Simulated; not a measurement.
Problem. Coherent X-ray form factor from a spherical all-electron density. Calculated with a radial shooting solver on a logarithmic mesh with Libxc functionals: scalar-relativistic Kohn-Sham, PBE, spin-polarised, spherical densities, finite nucleus; Fermi nuclear charge, rms radius of each element as measured or else 0.836 A^(1/3) + 0.57 fm.

| sin(theta)/lambda (1/angstrom) | f0 (electrons) |
|---|---|
| 0.05 | 103.052 |
| 0.1 | 100.389 |
| 0.15 | 96.470 |
| 0.2 | 91.831 |
| 0.25 | 86.930 |
| 0.3 | 82.077 |
| 0.4 | 73.135 |
| 0.5 | 65.515 |
| 0.6 | 59.144 |
| 0.8 | 49.318 |
| 1 | 42.221 |
| 1.25 | 35.752 |
| 1.5 | 30.771 |
| 2 | 22.929 |

The species is in the configuration that NIST lists as its ground one. Which atom or ion scatters so?

Solution. The bohrium ion Bh3+, [Rn] 5f14 6d4. Extrapolating in s^2 from the first two rows gives f0(0) = 103.9, near the electron count 104; among species with that count, the fall with angle is slower the higher Z, and the table is that of Z = 107; from so few rows the species is fixed only to a neighbour or two.

Time and hardware: the calculation behind this needed 0.46 s on one thread (processor not recorded).
